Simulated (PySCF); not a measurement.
Computed with PySCF with PBE-D3(BJ)/def2-TZVP. All species are isolated molecules in the gas phase. One relaxed conformer stands for a flexible species; it need not be the lowest. Excitations are Tamm–Dancoff values on a coarser integration grid. The basis has no diffuse functions, so Rydberg states are missing or too high.

Reference species (SMILES): `C1=CSSCS1` (neutral, multiplicity 1).

| Property | Result |
|---|---|
| HOMO | -5.05 eV |
| HOMO–LUMO gap | 2.94 eV |
| T1 excitation (TDA) | 2.66 eV |

Changed species: `SC1SSCC=1` (H–S–C–S torsion 48°).

**Question.** Predict the effect on the HOMO, HOMO–LUMO gap and T1 excitation (TDA).

**Answer.** the HOMO increases by 0.14 eV, to -4.91 eV; the HOMO–LUMO gap drops by 0.27 eV, to 2.67 eV; the T1 excitation (TDA) drops by 0.28 eV, to 2.38 eV.
